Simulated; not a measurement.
The nuclear charge of the einsteinium ion Es2+ is varied continuously with 97 electrons held in [Rn] 5f11. All-electron calculation, scalar-relativistic Kohn-Sham, PBE, spin-polarised, spherical densities, point nucleus; open shells are filled with parallel spins first (spin-orbit coupling, left out, can overturn this in heavy ions). Program: a radial shooting solver on a logarithmic mesh with Libxc functionals. By the Hellmann-Feynman theorem dE/dZ = E(electron-nucleus)/Z, the electronic potential at the nucleus. The scalar-relativistic energy here is not variational (the density holds large components alone), so the two differ by a part that grows with Z.

Z     E (hartree)  E(electron-nucleus)/Z (hartree)  HOMO  e(HOMO) (eV)  <r> HOMO (bohr)
98    -32945.5346                         -863.016    5f        -5.142            1.303
98.5  -33385.8698                         -870.999    5f       -11.179            1.215
99    -33830.3698                         -879.030    5f       -18.092            1.154
99.5  -34279.0654                         -887.118    5f       -25.683            1.107
100   -34731.9915                         -895.270    5f       -33.855            1.067

The central difference of E at Z = 99 is -893.196 hartree, to compare with the third column; the second derivative is -16.8 hartree.

Run times: 5 timed runs behind this took 0.47 to 0.5 s of wall time each (median 0.48 s), on one thread (processor not recorded).
